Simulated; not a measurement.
Reactions of C4H9N, SMILES `NCC1CC1`.

Gas-phase electronic energies from the program, PBE0-D4/def2-TZVP geometries. CCSD(T)/CBS adds triple-zeta CCSD(T) − MP2 to the extrapolated MP2 energy (def2 sets, frozen cores). This one scheme is used for every species, atoms too. Functionals use def2-TZVPP. No spin–orbit coupling; open shells (•) take unrestricted orbitals. Spin–orbit coupling would lower the free atoms: a little for C. Elements past krypton have def2 core potentials. For In outer-core shells are correlated without core-valence functions, so the limit isn't a true one: a few kJ/mol of doubt a bond, and 10 to 20 or more in all where bonds break to atoms. Each species was taken in one conformer, which may not be the lowest.

```
                                          reaction  PBE0-D4 (eV)  CCSD/CBS(def2) (eV)  r2SCAN-D4 (eV)  CCSD(T)/CBS(def2) (eV)
                      `NCC1CC1` → 4 C• + 9 H• + N•         57.62                56.24           57.13                   57.01
               `NCC1CC1` + NH₃ → `NC1CC1` + CH₃NH₂          0.39                 0.43            0.41                    0.45
          `NCC1CC1` → `[CH2]` (triplet) + `NC1CC1`          4.45                 4.38            4.24                    4.50
                 `NCC1CC1` + H₂O → `OCC1CC1` + NH₃          0.08                 0.11            0.05                    0.11
`NCC1CC1` + `[OH][InH2]` → `NC[O][InH2]` + `C1CC1`          0.31                 0.35            0.27                    0.35
                 `NCC1CC1` + H₂ → `C1CC1` + CH₃NH₂         -0.46                -0.49           -0.44                   -0.43
                             `NCC1CC1` → `CC1CCN1`          0.08                 0.07            0.13                    0.06
               `NCC1CC1` → `[CH2]N`• + `[CH]1CC1`•          4.01                 4.12            3.77                    4.23
                             `NCC1CC1` → `NC1CCC1`         -0.16                -0.17           -0.11                   -0.18
                            `NCC1CC1` → `C=CN(C)C`          0.09                 0.06           -0.01                    0.03
```

Largest T1 diagnostic: 0.017, for `[OH][InH2]`.

Wall-clock times of runs on species here (2 to 14 atoms): PBE0-D4/def2-TZVPP single point (16 runs), 0.05 to 3 s each on 2 to 4 threads, plus one NVIDIA H100 GPU for one of the runs; r2SCAN-D4/def2-TZVPP single point (16 runs), 0.2 to 5.5 s each on 2 to 4 threads, plus one NVIDIA H100 GPU for one of the runs; CCSD(T)/def2-TZVPP single point (16 runs), 0.1 s to 4.1 min each on 2 to 4 threads, plus one NVIDIA H100 GPU for one of the runs; PBE0-D4/def2-TZVP vibrational analysis (11 runs), 0.15 s to 3.2 min each on 2 to 4 threads. They ran on various AMD EPYC and Arm Neoverse processors (where recorded). Some hosts and some GPUs were shared, so the times are rough. The program was a development build.
